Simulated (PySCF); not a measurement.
Atom-mapped SMILES (the numbers label the heavy atoms): `[CH3:1][Ge@H:2]1[CH2:3][C@H:4]([F:5])[CH2:6]1`; H(Xn) means a hydrogen on atom n. Ha(C3), Ha(C6) are cis to C1 on the ring; Hb(C3), Hb(C6) are trans to C1 on the ring.

Geometry: PBE0-D3(BJ)/def2-SVP; GIAO shifts from PySCF 2.14.0 with density-fitted response routines, gas phase, non-relativistic, averaged over equivalent atoms.

At PBE0/pcSseg-1 (171 basis functions, 23 s wall time on 1 thread of an Arm Neoverse V1, shared host):
| atoms | δ (ppm) |
| --- | --- |
| C4 | 95.5 |
| C3/C6 | 29.9 |
| C1 | 0.0 |
| Ge2 | -11.3 |
| F5 | -177.3 |
| H(C4) | 5.30 |
| H(Ge2) | 5.28 |
| Hb(C3)/Hb(C6) | 1.82 |
| Ha(C3)/Ha(C6) | 1.56 |
| H(C1) | 0.51 |

δ = σ(ref) − σ, references computed at the same level: ¹³C (184.41 ppm), ¹H (31.27 ppm) against TMS; ⁷³Ge (1330.28 ppm) vs GeMe4; CFCl3 for ¹⁹F (177.25 ppm).

Estimate the result of repeating the calculation with PBE/pcSseg-2.

## Answers


```csv
atoms,δ at PBE/pcSseg-2,change
C4,103.7,+8.2
C3/C6,33.0,+3.1
C1,1.2,+1.2
Ge2,-20.1,-8.8
F5,-193.7,-16.4
H(C4),5.65,+0.35
H(Ge2),5.45,+0.17
Hb(C3)/Hb(C6),1.81,-0.01
Ha(C3)/Ha(C6),1.78,+0.22
H(C1),0.52,+0.01
```

Scale: ¹³C (σref 179.39) and ¹H (σref 31.18) vs TMS; ⁷³Ge (σref 1269.89) against GeMe4; ¹⁹F (σref 142.93) vs CFCl3 (reference shieldings calculated alike).

The largest change is at F5 (fluorine on an sp3 carbon). Cost: 369 basis functions, 110 s wall time on 1 thread of an Arm Neoverse V1, shared host. The order of the carbon signals is the same at both levels.

Relativistic effects, spin–orbit coupling among them, are left out; they matter for Ge and for the light atoms bonded to it. Unscaled 19F shifts against computed CFCl3 carry errors that often reach 10 to 50 ppm.
